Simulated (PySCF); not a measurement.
# Orbital levels and atomic charges: C22H36

System: C22H36 (flake graphane).

Cartesian coordinates (Å):
```
  1 C     2.288    0.696   -0.244
  2 C     1.052    1.458    0.238
  3 C    -0.221    0.734   -0.238
  4 C    -0.233   -0.730    0.242
  5 C     1.023   -1.469   -0.237
  6 C     2.274   -0.745    0.246
  7 C    -1.468   -1.490   -0.248
  8 C    -1.471   -2.939    0.236
  9 C    -0.215   -3.668   -0.243
 10 C     1.021   -2.919    0.247
 11 C     2.287    5.135   -0.241
 12 C     1.035    5.853    0.247
 13 C    -0.200    5.110   -0.243
 14 C    -0.194    3.659    0.237
 15 C     1.064    2.923   -0.243
 16 C     2.301    3.687    0.242
 17 C    -1.445    2.934   -0.245
 18 C    -1.459    1.493    0.245
 19 C    -2.726   -3.667   -0.244
 20 C    -2.732   -5.112    0.243
 21 C    -1.481   -5.837   -0.241
 22 C    -0.227   -5.116    0.244
 23 H     2.317    0.709   -1.337
 24 H     3.195    1.177    0.121
 25 H     1.053    1.458    1.334
 26 H    -0.224    0.732   -1.334
 27 H    -0.237   -0.730    1.338
 28 H     1.021   -1.470   -1.333
 29 H     2.300   -0.761    1.338
 30 H     3.164   -1.268   -0.114
 31 H    -1.492   -1.474   -1.341
 32 H    -2.378   -1.011    0.115
 33 H    -1.467   -2.940    1.332
 34 H    -0.210   -3.670   -1.339
 35 H     1.044   -2.934    1.340
 36 H     1.925   -3.421   -0.109
 37 H     2.309    5.151   -1.333
 38 H     3.180    5.650    0.117
 39 H     1.034    5.884    1.339
 40 H     1.025    6.882   -0.118
 41 H    -0.224    5.128   -1.336
 42 H    -1.104    5.607    0.116
 43 H    -0.193    3.658    1.333
 44 H     1.065    2.921   -1.339
 45 H     2.328    3.669    1.334
 46 H     3.209    3.210   -0.126
 47 H    -1.473    2.948   -1.337
 48 H    -2.336    3.455    0.115
 49 H    -1.488    1.478    1.338
 50 H    -2.365    1.011   -0.122
 51 H    -2.756   -3.649   -1.336
 52 H    -3.614   -3.146    0.122
 53 H    -2.760   -5.124    1.335
 54 H    -3.625   -5.623   -0.120
 55 H    -1.480   -5.866   -1.333
 56 H    -1.483   -6.867    0.121
 57 H    -0.200   -5.129    1.337
 58 H     0.665   -5.635   -0.116
```

Method: PBE0/def2-SVP, gas phase, PySCF, fitting set def2-universal-JFIT up to Ne and JKFIT beyond, grid level 1.

Problem. Give the orbital energies near the gap.

Solution. 
```csv
orbital,eV
HOMO-4,-8.45
HOMO-3,-7.97
HOMO-2,-7.92
HOMO-1,-7.39
HOMO,-7.23
LUMO,1.49
LUMO+1,1.98
LUMO+2,2.00
LUMO+3,2.03
```

Problem. Give the partial charges of the non-hydrogen atoms.

Solution. 
```tsv
atom	Mulliken	IAO	Hirshfeld
C1	0.05	-0.25	-0.07
C2	-0.10	-0.10	-0.02
C3	-0.09	-0.10	-0.02
C4	-0.07	-0.10	-0.02
C5	-0.19	-0.10	-0.02
C6	0.08	-0.25	-0.07
C7	0.12	-0.25	-0.07
C8	-0.18	-0.10	-0.02
C9	-0.17	-0.10	-0.02
C10	0.15	-0.25	-0.07
C11	-0.02	-0.25	-0.07
C12	-0.02	-0.25	-0.07
C13	0.04	-0.25	-0.07
C14	-0.19	-0.10	-0.02
C15	-0.08	-0.10	-0.02
C16	0.01	-0.25	-0.07
C17	0.08	-0.25	-0.07
C18	0.05	-0.25	-0.07
C19	0.04	-0.25	-0.07
C20	-0.02	-0.25	-0.07
C21	-0.02	-0.25	-0.07
C22	0.04	-0.25	-0.07
```

The PySCF run behind this (58 atoms in its input) took 3.8 min of wall time on 2 threads of Arm Neoverse N1, with a peak memory of 1.7 GiB. The host was shared, so the time is rough.
